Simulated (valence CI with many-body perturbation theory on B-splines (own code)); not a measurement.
## Og¹⁰⁵⁺: E2, M1, M2 decay

Level of theory: configuration interaction combined with many-body perturbation theory (CI+MBPT): three valence electrons over a frozen Dirac-Fock core [Ne], a basis of 11 s, 11 p, 10 d, 8 f, 5 g, 2 h functions for each j, with the one-electron correlation potential Σ1 (screened to all orders), the two-electron term Σ2, the three-electron term Σ3, Breit, model QED; selected single and double excitations, second order for the rest, scaled by the run's own slope (own B-spline code, finite nucleus).

No measured spectrum was set against this ion. As an estimate, large intervals hold to a few tenths of a per cent, small ones and those within an open d or f shell to about a per cent. The start configuration was taken from a lighter ion of the sequence.

Lines 1 to 50 of 56 in falling wavelength, among levels below 15080 eV, chosen from the decays that carry over 1 % of a level's rate. Wavelengths and rates use the calculated energies. Electric multipoles are in the length gauge, E1 and E2 with the static RPA response of the core. S is in atomic units (e²a₀⁴ for E2 and M2, e²a₀⁶ for E3), for M1 in squared Bohr magnetons. Weak lines are less certain than strong ones. Lines between different terms over intervals too small for the method are left out, as are lines whose strength nearly cancels.

Levels are named by their leading jj configuration (3d3/2^4 stands for four electrons in 3d with j = 3/2), which in mixed levels can hold well under half, so a name can repeat and another be missing. Letters in brackets count levels of one name in rising energy.

| λ vac (nm) | Upper | Lower | Type | A (s⁻¹) | S (a.u.) |
| --- | --- | --- | --- | --- | --- |
| 0.3066 | (3s 3p3/2 3d5/2) J=9/2 | (3s 3p1/2 3d5/2) J=5/2 [b] | E2 | 4.73e+09 | 1.14e-05 |
| 0.3050 | (3s 3p1/2 3p3/2) J=3/2 [a] | (3s 3p1/2^2) J=1/2 | M1 | 2.66e+11 | 1.12e+00 |
| 0.3050 | (3s 3p3/2 3d5/2) J=9/2 | (3s 3p1/2 3d5/2) J=7/2 | M1 | 2.52e+11 | 2.66e+00 |
| 0.3050 | (3s 3p3/2 3d5/2) J=9/2 | (3s 3p1/2 3d5/2) J=7/2 | E2 | 2.70e+10 | 6.36e-05 |
| 0.3028 | (3s 3p3/2 3d5/2) J=9/2 | (3s 3p1/2 3d5/2) J=5/2 [a] | E2 | 5.17e+10 | 1.18e-04 |
| 0.3026 | (3s 3p3/2 3d5/2) J=7/2 [a] | (3s 3p1/2 3d5/2) J=5/2 [b] | M1 | 1.59e+11 | 1.30e+00 |
| 0.3025 | (3s 3p1/2 3p3/2) J=5/2 | (3s 3p1/2^2) J=1/2 | E2 | 6.84e+10 | 9.29e-05 |
| 0.3003 | (3s^2 3p3/2) J=3/2 | (3s^2 3p1/2) J=1/2 | M1 | 2.51e+11 | 1.01e+00 |
| 0.3003 | (3s^2 3p3/2) J=3/2 | (3s^2 3p1/2) J=1/2 | E2 | 8.19e+10 | 7.15e-05 |
| 0.2804 | (3s 3p1/2 3p3/2) J=5/2 | (3s^2 3p1/2) J=1/2 | M2 | 3.23e+09 | 3.00e-06 |
| 0.2583 | (3p1/2 3d3/2 3d5/2) J=7/2 [a] | (3s 3p1/2 3d5/2) J=7/2 | E2 | 6.47e+10 | 5.31e-05 |
| 0.2583 | (3s 3p1/2 3d3/2) J=5/2 | (3s^2 3p1/2) J=1/2 | E2 | 1.24e+11 | 7.65e-05 |
| 0.2582 | (3p1/2 3d3/2 3d5/2) J=9/2 | (3s 3p1/2 3d5/2) J=5/2 [b] | E2 | 9.34e+10 | 9.57e-05 |
| 0.2571 | (3p1/2 3d3/2 3d5/2) J=9/2 | (3s 3p1/2 3d5/2) J=7/2 | E2 | 5.83e+10 | 5.84e-05 |
| 0.2564 | (3p1/2^2 3d3/2) J=3/2 | (3s 3p1/2^2) J=1/2 | E2 | 1.84e+11 | 7.28e-05 |
| 0.2558 | (3p1/2 3d3/2 3d5/2) J=3/2 [a] | (3s 3p1/2 3d5/2) J=5/2 [a] | E2 | 1.18e+11 | 4.63e-05 |
| 0.2554 | (3p1/2 3d3/2 3d5/2) J=1/2 | (3s 3p1/2 3d5/2) J=5/2 [a] | E2 | 1.37e+11 | 2.67e-05 |
| 0.2249 | (3p1/2 3d5/2^2) J=7/2 | (3s 3p1/2 3d5/2) J=3/2 | E2 | 2.21e+11 | 9.08e-05 |
| 0.2247 | (3s 3p3/2 3d5/2) J=7/2 [a] | (3s^2 3p3/2) J=3/2 | E2 | 2.21e+11 | 9.06e-05 |
| 0.2244 | (3s 3d5/2^2) J=5/2 | (3s^2 3d5/2) J=5/2 | E2 | 2.29e+11 | 6.99e-05 |
| 0.2243 | (3p1/2 3d3/2 3d5/2) J=7/2 [a] | (3s 3p1/2 3d3/2) J=5/2 | E2 | 2.40e+11 | 9.74e-05 |
| 0.2243 | (3p1/2 3d5/2^2) J=9/2 | (3s 3p1/2 3d5/2) J=5/2 [b] | E2 | 2.79e+11 | 1.41e-04 |
| 0.2242 | (3s 3p3/2 3d5/2) J=3/2 [a] | (3s^2 3p3/2) J=3/2 | E2 | 4.70e+11 | 9.51e-05 |
| 0.2240 | (3p1/2 3d5/2^2) J=3/2 | (3s 3p1/2 3d5/2) J=3/2 | E2 | 4.13e+11 | 8.32e-05 |
| 0.2238 | (3p1/2 3d5/2^2) J=5/2 | (3s 3p1/2 3d5/2) J=3/2 | E2 | 1.20e+11 | 3.62e-05 |
| 0.2237 | (3s 3d5/2^2) J=7/2 | (3s^2 3d5/2) J=5/2 | E2 | 7.60e+11 | 3.04e-04 |
| 0.2236 | (3p1/2 3d5/2^2) J=5/2 | (3s 3p1/2 3d5/2) J=5/2 [b] | E2 | 4.94e+11 | 1.48e-04 |
| 0.2235 | (3p1/2 3d5/2^2) J=9/2 | (3s 3p1/2 3d5/2) J=7/2 | E2 | 4.58e+11 | 2.28e-04 |
| 0.2234 | (3s 3p1/2 3d5/2) J=5/2 [b] | (3s^2 3p1/2) J=1/2 | E2 | 4.26e+11 | 1.27e-04 |
| 0.2234 | (3p1/2 3d3/2 3d5/2) J=9/2 | (3s 3p1/2 3d3/2) J=5/2 | E2 | 3.53e+11 | 1.76e-04 |
| 0.2233 | (3s 3d5/2^2) J=3/2 | (3s^2 3d5/2) J=5/2 | E2 | 6.28e+11 | 1.24e-04 |
| 0.2233 | (3s 3p1/2 3d5/2) J=3/2 | (3s^2 3p1/2) J=1/2 | E2 | 4.61e+11 | 9.15e-05 |
| 0.2228 | (3p1/2^2 3d5/2) J=5/2 | (3s 3p1/2^2) J=1/2 | E2 | 3.67e+11 | 1.08e-04 |
| 0.2228 | (3p1/2 3d3/2 3d5/2) J=1/2 | (3p1/2^2 3p3/2) J=3/2 | E2 | 1.01e+11 | 9.88e-06 |
| 0.2228 | (3p1/2 3d5/2^2) J=5/2 | (3s 3p1/2 3d5/2) J=7/2 | E2 | 1.31e+11 | 3.84e-05 |
| 0.2227 | (3p1/2 3d5/2^2) J=7/2 | (3s 3p1/2 3d5/2) J=5/2 [a] | E2 | 4.60e+11 | 1.80e-04 |
| 0.2227 | (3p1/2 3d3/2 3d5/2) J=7/2 [a] | (3s 3p1/2 3d3/2) J=3/2 [a] | E2 | 9.36e+10 | 3.66e-05 |
| 0.2224 | (3p1/2 3d3/2 3d5/2) J=5/2 [a] | (3s 3p1/2 3d3/2) J=3/2 [a] | E2 | 1.77e+11 | 5.17e-05 |
| 0.2220 | (3s 3d5/2^2) J=1/2 | (3s^2 3d5/2) J=5/2 | E2 | 3.55e+11 | 3.42e-05 |
| 0.2220 | (3p1/2 3d3/2 3d5/2) J=3/2 [a] | (3s 3p1/2 3d3/2) J=3/2 [a] | E2 | 2.40e+11 | 4.61e-05 |
| 0.2219 | (3p1/2 3d5/2^2) J=1/2 | (3s 3p1/2 3d5/2) J=3/2 | E2 | 2.73e+11 | 2.62e-05 |
| 0.2218 | (3p1/2 3d5/2^2) J=3/2 | (3s 3p1/2 3d5/2) J=5/2 [a] | E2 | 2.26e+11 | 4.33e-05 |
| 0.2218 | (3p1/2 3d5/2^2) J=1/2 | (3s 3p1/2 3d5/2) J=5/2 [b] | E2 | 3.69e+11 | 3.53e-05 |
| 0.2217 | (3p1/2 3d3/2 3d5/2) J=1/2 | (3s 3p1/2 3d3/2) J=3/2 [a] | E2 | 2.63e+11 | 2.52e-05 |
| 0.1854 | (3s^2 4p1/2) J=1/2 | (3s^2 3p3/2) J=3/2 | E2 | 3.20e+12 | 1.25e-04 |
| 0.1486 | (3s^2 4p3/2) J=3/2 | (3s^2 3p3/2) J=3/2 | E2 | 2.27e+12 | 5.88e-05 |
| 0.1486 | (3s 3p1/2 4p3/2) J=3/2 [a] | (3s 3p1/2 3p3/2) J=3/2 [a] | E2 | 1.80e+12 | 4.64e-05 |
| 0.09942 | (3s^2 4p3/2) J=3/2 | (3s^2 3p1/2) J=1/2 | E2 | 1.89e+12 | 6.54e-06 |
| 0.09623 | (3s 3p1/2 4d3/2) J=3/2 [a] | (3s^2 3p1/2) J=1/2 | E2 | 5.02e+12 | 1.48e-05 |
| 0.09602 | (3s 3p1/2 4d3/2) J=5/2 | (3s^2 3p1/2) J=1/2 | E2 | 1.36e+13 | 5.93e-05 |

Cost: a run of the calculation behind this needed 80 s of wall time on one thread of Arm Neoverse V1. The host was shared, so the time is rough.
